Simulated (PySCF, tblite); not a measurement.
Isomers of C7H7N3. Computed with GFN2-xTB (tblite): harmonic, unscaled wavenumbers at the GFN2-xTB geometry, gas phase. Errors from tens to a few hundred cm⁻¹ against measured bands are possible. One conformer each.

Electronic energies: PBE0/pcSseg-1 single points on the GFN2-xTB geometries (PySCF, gas phase).

| SMILES | electronic energy, lowest = 0 (kJ/mol) |
| --- | --- |
| C#Cc1cnnn1CC=C | 305.3 |
| Cc1ccc2n[nH]nc2c1 | 0.0 |
| C#Cc1cnn(CC=C)n1 | 286.9 |
| Cc1nnn2ccccc12 | 32.0 |
| C#CCn1ncc(C=C)n1 | 289.6 |
| C#Cc1nn(C=C)nc1C | 254.7 |

Q: How do GFN2-xTB zero-point energies change the relative energies?

A: 
| SMILES | ZPE (kJ/mol) | of it from modes above 1550 cm⁻¹ | electronic (kJ/mol) | with ZPE, lowest = 0 (kJ/mol) | lowest mode (cm⁻¹) | rings |
| --- | --- | --- | --- | --- | --- | --- |
| Cc1ccc2n[nH]nc2c1 | 342.9 | 149.3 | 0.0 | 0.0 | 73 | 2 |
| Cc1nnn2ccccc12 | 340.8 | 147.7 | 32.0 | 29.9 | 68 | 2 |
| C#Cc1nn(C=C)nc1C | 328.8 | 154.5 | 254.7 | 240.6 | 59 | 1 |
| C#Cc1cnn(CC=C)n1 | 330.3 | 154.5 | 286.9 | 274.3 | 22 | 1 |
| C#CCn1ncc(C=C)n1 | 330.4 | 154.4 | 289.6 | 277.1 | 24 | 1 |
| C#Cc1cnnn1CC=C | 329.9 | 154.4 | 305.3 | 292.3 | 28 | 1 |

The zero-point energies span 14.1 kJ/mol, from `C#Cc1nn(C=C)nc1C` to `Cc1ccc2n[nH]nc2c1`. The order is unchanged.

Q: And how do the electronic energies of GFN2-xTB itself compare?

A: `Cc1ccc2n[nH]nc2c1` 8.7; `Cc1nnn2ccccc12` 0.0; `C#Cc1nn(C=C)nc1C` 221.2; `C#Cc1cnn(CC=C)n1` 261.4; `C#CCn1ncc(C=C)n1` 253.4; `C#Cc1cnnn1CC=C` 271.2 kJ/mol, lowest = 0. Against the energies above, taken from the same isomer `Cc1ccc2n[nH]nc2c1`, the largest difference is 44.9 kJ/mol.

Q: What do entropy and thermal enthalpy add at 298.15 K and 1 bar (rigid rotor, harmonic oscillator, one conformer each)?

A: 
| SMILES | point group | symmetry number | S (J/(mol K)) | H − H(0) (kJ/mol) | ZPE + H − H(0) − TS (kJ/mol) |
| --- | --- | --- | --- | --- | --- |
| Cc1ccc2n[nH]nc2c1 | Cs | 1 | 365.7 | 23.03 | 256.9 |
| Cc1nnn2ccccc12 | Cs | 1 | 368.3 | 23.31 | 254.3 |
| C#Cc1nn(C=C)nc1C | Cs | 1 | 411.3 | 28.78 | 234.9 |
| C#Cc1cnnn1CC=C | C1 | 1 | 412.8 | 27.86 | 234.7 |

Not tabulated: `C#Cc1cnn(CC=C)n1` (lowest mode only 22 cm⁻¹); `C#CCn1ncc(C=C)n1` (lowest mode only 24 cm⁻¹).

Timing: 6 of the runs behind this (PBE0/pcSseg-1 NMR shielding; inputs of 17 atoms) needed 47 s to 2.3 min of wall time each (median 1.8 min), on one thread (processor not recorded).
